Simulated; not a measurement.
Results of a calculation; reference values are marked as such.
Species: Db-. Configuration: [Rn] 5f14 6d4 7s2.

Level of theory: scalar-relativistic Kohn-Sham, PBE, spin-polarised, spherical densities, point nucleus; open shells are filled with parallel spins first (spin-orbit coupling, left out, can overturn this in heavy ions); hard spherical wall at 12 bohr (a radial shooting solver on a logarithmic mesh with Libxc functionals).

Energy parts (eV):
total: -1075385.19
kinetic: 1366803.16
electron-nucleus: -2817075.48
Hartree: 391337.08
exchange-correlation: -16449.96

Orbitals (lengths in bohr, moments of r in powers of bohr; r(90%) holds 90 % of the orbital's charge):
orbital  occ.  eigenvalue (eV)      <r>   <1/r>  r(90%)
1s up       1        -162370.2  0.01100   162.0  0.0207
1s down     1        -162370.2  0.01100   162.0  0.0207
2s up       1        -32040.29  0.04617   38.15  0.0727
2s down     1        -32040.24  0.04617   38.15  0.0727
2p up       3        -24992.04  0.04521   28.72  0.0743
2p down     3        -24992.00  0.04521   28.72  0.0743
3s up       1        -8413.606   0.1199   13.77   0.177
3s down     1        -8413.597   0.1199   13.77   0.177
3p up       3        -6516.020   0.1279   11.20   0.192
3p down     3        -6516.011   0.1279   11.20   0.192
3d up       5        -5225.662   0.1173   10.19   0.181
3d down     5        -5225.635   0.1173   10.19   0.181
4s up       1        -2302.378   0.2566   6.024   0.367
4s down     1        -2302.342   0.2566   6.024   0.367
4p up       3        -1687.755   0.2835   5.038   0.408
4p down     3        -1687.723   0.2835   5.038   0.408
4d up       5        -1195.931   0.2927   4.531   0.431
4d down     5        -1195.892   0.2927   4.531   0.431
4f up       7        -714.9980   0.2806   4.186   0.428
4f down     7        -714.9633   0.2806   4.186   0.428
5s up       1        -546.8955   0.5143   2.815   0.724
5s down     1        -546.8092   0.5143   2.815   0.724
5p up       3        -347.1585   0.5895   2.345   0.836
5p down     3        -347.0905   0.5895   2.345   0.836
5d up       5        -174.3965   0.6747   1.982   0.977
5d down     5        -174.3338   0.6746   1.982   0.976
5f up       7         -16.7898   0.9034   1.460    1.41
5f down     7         -16.5047   0.8965   1.468    1.39
6s up       1         -77.8324    1.110   1.210    1.57
6s down     1         -77.3026    1.105   1.215    1.57
6p up       3         -30.6747    1.423  0.9122    2.06
6p down     3         -29.5115    1.410  0.9216    2.04
6d up       4           2.3622    2.974  0.4641    5.17
6d down     0           3.8850    3.820  0.3933    7.34
6f up       0           6.2061    8.073  0.1303    10.1
6f down     0           6.5999    8.130  0.1288    10.1
7s up       1          -1.4092    3.298  0.3839    4.97
7s down     1           0.1566    3.532  0.3617    5.48
7p up       0           2.8311    5.892  0.2041    8.72
7p down     0           3.5231    6.383  0.1830    9.11
7d up       0           5.0952    7.469  0.1827    9.98
7d down     0           5.7107    6.821  0.2399    9.96

The highest occupied level is 6d up at 2.362 eV. The pressure on the wall is 0.0270 GPa. The density falls to 0.001 e/bohr^3 at r = 5.37 bohr.

Cost: the calculation behind this took 0.5 s of wall time on one thread (processor not recorded).
